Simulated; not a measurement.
C$_{2}$H$_{6}$BF, SMILES `CBCF`. The species carries charge 0 and has multiplicity 1.

Z-matrix (Å, degrees):
```
C
B 1 1.556
H 1 1.097 2 109.4
H 1 1.092 2 115.7 3 122.9
H 1 1.097 2 109.5 3 -114.0
C 2 1.557 1 120.1 3 -122.6
H 2 1.198 1 120.2 3 57.3
F 6 1.387 2 115.7 1 -180.0
H 6 1.101 2 109.7 1 -57.4
H 6 1.101 2 109.5 1 57.6
```

Task: List the harmonic frequencies (cm⁻¹, unscaled) at PBE0-D4/def2-TZVP. (Estimate.)

Result: The calculation gave: 81, 145, 223, 422, 479, 670, 744, 965, 1003, 1042, 1070, 1186, 1255, 1312, 1366, 1420, 1449, 1454, 2613, 2995, 3028, 3029, 3086, 3123.

Task: Is this a minimum?

Result: Yes, all 24 modes are real.

Task: Give the ideal-gas thermochemistry at 298.15 K and 1 bar (rigid rotor, harmonic oscillator; point group Cs, symmetry number 1).

Result: Zero-point energy 204.3 kJ/mol; H(298) − E = 221.9 kJ/mol; entropy 308.8 J/(mol·K), of which translation 159.9, rotation 101.7, vibration 47.1; G(298) − E = 129.8 kJ/mol. Modes under 100 cm⁻¹ are hindered rotations or soft bends, so the harmonic entropy is rough.

Wall times of runs on this molecule (10 atoms): PBE0-D4/def2-TZVP relaxation, 21 s; PBE0-D4/def2-TZVP vibrational analysis, 92 s. They ran on 2 threads of Intel Xeon Platinum 8559C. The hosts were shared with other jobs. The program was a development build.
